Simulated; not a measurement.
Ge(H)2(Cl)(Et) (C2H7ClGe), SMILES C[CH2][GeH2][Cl].

Coordinates come from a PBE0-D3(BJ)/def2-SVP optimisation. Other conformers were not sampled.

Two levels are set side by side: PBE/def2-SVPD and CAM-B3LYP/def2-SVPD. Energy differences of separate SCF runs at the same geometry; the states with an electron removed or added have multiplicity 2 and 2. Differences are taken from unrounded values.

```
quantity                           CAM-B3LYP
---------------------------------  ---------
vertical ionisation energy (eV)        10.54
vertical singlet–triplet gap (eV)       6.67
```

Question: What does PBE give, and how far is it from CAM-B3LYP? (Estimate from the structure and the level; the computed values follow.)

Answer: 
| quantity | PBE | PBE minus CAM-B3LYP |
|---|---|---|
| vertical ionisation energy (eV) | 9.93 | -0.62 |
| vertical singlet–triplet gap (eV) | 5.95 | -0.73 |
